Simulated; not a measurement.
trans-Co(H2O)2(tfac)2 (C10H12CoF6O6), 35 atoms. Hardware: 4 threads of AMD EPYC 7R13 on a shared host and a share (37 GiB) of an NVIDIA H100 80GB HBM3.

Correlated methods freeze 27 core orbitals; core or outer-core shells of Co are correlated, in sets that lack core-valence functions. Single mean-field runs in def2-TZVP are fitted with def2-universal-jkfit.

Q: How many basis functions does each of these runs have, and roughly what does it cost? PBE-D4/def2-TZVP, charge 0 quartet, energy and forces, from earlier orbitals; HF/STO-3G, charge 0 quartet, energy; r2SCAN-D4/def2-TZVP, charge 0 quartet, energy, from earlier orbitals; PBE0-D4/def2-TZVP, charge 0 quartet, energy, from earlier orbitals; PBE-D4/def2-SVP, charge 0 quartet, relaxation, 26 steps; ωB97X-V/def2-TZVP, charge 0 quartet, energy, from earlier orbitals; MP2/def2-SVP, charge 0 quartet, energy, from earlier orbitals; PBE-D4/def2-SVP, charge 0 quartet, energy, from earlier orbitals; PBE0-D4/def2-SVP, charge 0 quartet, energy, from earlier orbitals.

A: Other jobs shared the machine, so times can vary by a factor of up to 3.

| run | functions | fitting or Cholesky vectors | wall time | peak host memory (GiB) |
| --- | --- | --- | --- | --- |
| HF/STO-3G, charge 0 quartet, energy | 140 | 1959 | 2.2 s | 0.82 |
| PBE-D4/def2-SVP, charge 0 quartet, energy, from earlier orbitals | 399 | 4408 | 5 s | 1.2 |
| MP2/def2-SVP, charge 0 quartet, energy, from earlier orbitals | 399 | 3969 | 6.5 s | 1 |
| PBE0-D4/def2-SVP, charge 0 quartet, energy, from earlier orbitals | 399 | 3969 | 8 s | 1.2 |
| PBE0-D4/def2-TZVP, charge 0 quartet, energy, from earlier orbitals | 799 | 2154 | 12 s | 1.5 |
| PBE-D4/def2-TZVP, charge 0 quartet, energy and forces, from earlier orbitals | 799 | 2154 | 14 s | 1.4 |
| r2SCAN-D4/def2-TZVP, charge 0 quartet, energy, from earlier orbitals | 799 | 2154 | 18 s | 1.7 |
| ωB97X-V/def2-TZVP, charge 0 quartet, energy, from earlier orbitals | 799 | 2154 | 19 s | 1.9 |
| PBE-D4/def2-SVP, charge 0 quartet, relaxation, 26 steps | 399 | 4408 | 2.6 min | 1.2 |
